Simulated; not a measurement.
Reactions of C₂H₁₀BNSi (`CB(N)C[SiH3]`).

Computed with an electronic-structure code on PBE0-D4/def2-TZVP structures; ΔE is electronic, products minus reactants. CCSD(T)/CBS adds triple-zeta CCSD(T) − MP2 to the extrapolated MP2 energy (def2 sets, frozen cores). This one scheme is used for every species. Functionals use def2-TZVPP. For Br, Ga, Se outer-core shells are correlated without core-valence functions, which leaves a few kJ/mol of doubt a bond. Scalar relativity is left out up to krypton. Each species was taken in one conformer, which may not be the lowest.

```json
{"reaction": "`CB(N)C[SiH3]` + CH₄ → `CB(C)N` + `C[SiH3]`", "PBE-D4 (kJ/mol)": "15", "HF/CBS(def2) (kJ/mol)": "6"}
{"reaction": "`CB(N)C[SiH3]` + `FC=[Se]` → `CB(N)C=[Se]` + `FC[SiH3]`", "PBE-D4 (kJ/mol)": "61", "HF/CBS(def2) (kJ/mol)": "39"}
{"reaction": "`CB(N)C[SiH3]` + `O[Si]O` → `O[Si]O[SiH3]` + `CB(C)N`", "PBE-D4 (kJ/mol)": "-77", "HF/CBS(def2) (kJ/mol)": "-116"}
{"reaction": "`CB(N)C[SiH3]` + `[BH2][GaH][CH3]` → `BB(C)C[SiH3]` + `[CH3][GaH][NH2]`", "PBE-D4 (kJ/mol)": "74", "HF/CBS(def2) (kJ/mol)": "73"}
{"reaction": "`CB(N)C[SiH3]` + `BN[SiH2]OC` → `BNB(C)N` + `CO[SiH2]C[SiH3]`", "PBE-D4 (kJ/mol)": "-21", "HF/CBS(def2) (kJ/mol)": "-19"}
{"reaction": "`CB(N)C[SiH3]` + `[SiH3]Cl` → `CB(N)[SiH2]Cl` + `C[SiH3]`", "PBE-D4 (kJ/mol)": "11", "HF/CBS(def2) (kJ/mol)": "27"}
{"reaction": "`CB(N)C[SiH3]` + `C1N[SiH2]S1` → `[SiH3][SiH]1NCS1` + `CB(C)N`", "PBE-D4 (kJ/mol)": "-6", "HF/CBS(def2) (kJ/mol)": "15"}
{"reaction": "`CB(N)C[SiH3]` + `CC(C)=N` → `CC(C)=N[SiH3]` + `CB(C)N`", "PBE-D4 (kJ/mol)": "-18", "HF/CBS(def2) (kJ/mol)": "-29"}
{"reaction": "`CB(N)C[SiH3]` + `[OH][Al]([Cl])[Br]` → `[SiH3][O][Al]([Cl])[Br]` + `CB(C)N`", "PBE-D4 (kJ/mol)": "-84", "HF/CBS(def2) (kJ/mol)": "-132"}
{"reaction": "`CB(N)C[SiH3]` + `COB(O)F` → `COB(F)O[SiH3]` + `CB(C)N`", "PBE-D4 (kJ/mol)": "-68", "HF/CBS(def2) (kJ/mol)": "-107"}
```

(1) Give the CCSD(T)/CBS values in the same order. (An estimate is asked.)

Largest T1 diagnostic: 0.016, for `FC=[Se]`.

Results:

(1) The calculation gave: 15, 49, -89, 70, -18, 22, 9, -19, -100, -82 kJ/mol.

Wall times of runs on species here (4 to 15 atoms): PBE-D4/def2-TZVPP single point (25 runs), 0.3 to 7 s each on 2 to 4 threads, plus one NVIDIA H100 GPU for one of the runs; PBE0-D4/def2-TZVPP single point (25 runs), 0.25 to 7 s each on 2 to 4 threads, plus one NVIDIA H100 GPU for one of the runs; CCSD(T)/def2-TZVPP single point (25 runs), 0.55 s to 6.9 min each on 2 to 4 threads, plus one NVIDIA H100 GPU for 3 of the runs; PBE0-D4/def2-TZVP vibrational analysis (18 runs), 1.7 s to 4.8 min each on 2 to 4 threads. They ran on various AMD EPYC, Arm Neoverse and Intel Xeon processors (where recorded). Some hosts and some GPUs were shared, and the program was a development build.
